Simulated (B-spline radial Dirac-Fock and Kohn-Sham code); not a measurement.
Auger decay of the K hole in At⁴⁺

System: At⁴⁺ in the configuration [Xe] 4f14 5d10 6s2 6p1.

Input file task.json (cfg lists n, l and occupation; rrms is the nuclear radius in fm):

```json
{"items": [{
  "Z": 85,
  "q": 4,
  "cfg": [[1, 0, 2], [2, 0, 2], [2, 1, 6], [3, 0, 2], [3, 1, 6], [3, 2, 10], [4, 0, 2], [4, 1, 6], [4, 2, 10], [4, 3, 14], [5, 0, 2], [5, 1, 6], [5, 2, 10], [6, 0, 2], [6, 1, 1]],
  "A": 210,
  "rrms": 5.5391,
  "do": ["binding", "quiet", "decay"],
  "holes": ["K", "L1", "L2", "L3", "M1", "M2", "M3", "M4", "M5", "N1", "N2", "N3", "N4", "N5", "N6", "N7"]
}]}
```

Command: `python xray_run.py task.json out`

Model: independent-particle radiative and Coulomb Auger rates from relativistic LDA hole-state orbitals, with Dirac-Fock energies. Program: a radial atomic solver. Kinetic energies are configuration averages from the vacuum level; the two-hole energies are estimated from single-hole states. The rates lack the Breit term, which in heavy atoms raises K-L1L1 and K-L1L2.

```tsv
transition	kinetic energy (eV)	width (meV)	share (%)
K-L1L1	60416.2	164	9.0
K-L1L2	61133.3	248	13.6
K-L1L3	63730.1	169	9.2
K-L2L3	64383.7	381	20.9
K-L3L3	66976.0	135	7.4
K-L1M1	73754.1	66.4	3.6
K-L1M2	74057.5	56.8	3.1
K-L2M3	75359.9	76.2	4.2
K-L3M2	77336.0	67.6	3.7
K-L3M3	77937.8	54.8	3.0
```

The listed channels hold 78 % of the non-radiative rate. Summed by principal shells, of 1.82 eV in all: KLL 61.2 %, KLM 26.2 %, KLN 6.5 %, KMM 2.7 %, KLO 1.4 %, KMN 1.3 %.

Values without a named source are computed, but for edge energies of neutral atoms, which are taken from tables.
